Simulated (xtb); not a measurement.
xtb was given this input:
```
$ xtb mol.xyz --gfn 0 --json

# file mol.xyz
15

O      2.79480622     0.38354433     0.45298601
Si     1.39657057    -0.42578146     0.36005253
O      1.40826964    -1.47604778    -0.86558218
O      1.17840500    -1.21446863     1.75406439
O      0.20610636     0.67775399     0.12016386
Si    -1.33571732     0.52713486    -0.32668733
O     -1.77408327     1.90023071    -1.07930675
O     -1.43148514    -0.79897765    -1.27015769
O     -2.37053550     0.29451132     0.89627042
H      3.12550669     0.82125491    -0.32565780
H      0.54854301    -1.73427827    -1.19805730
H      1.34739105    -0.75841879     2.57348028
H     -1.17309060     2.29927317    -1.70145853
H     -2.29689945    -1.17392058    -1.41271921
H     -2.49526227     0.99477171     1.52979510
```

Question: What partial charges in atom order does xtb with GFN0-xTB give?

Answer: O1 -0.62, Si2 1.01, O3 -0.63, O4 -0.61, O5 -0.58, Si6 1.02, O7 -0.64, O8 -0.71, O9 -0.63, H10 0.39, H11 0.43, H12 0.39, H13 0.39, H14 0.41, H15 0.39

Question: What HOMO-LUMO gap does GFN0-xTB give?

Answer: 6.26 eV

Question: What is the computed total energy (GFN0-xTB)?

Answer: -29.7580 Eh
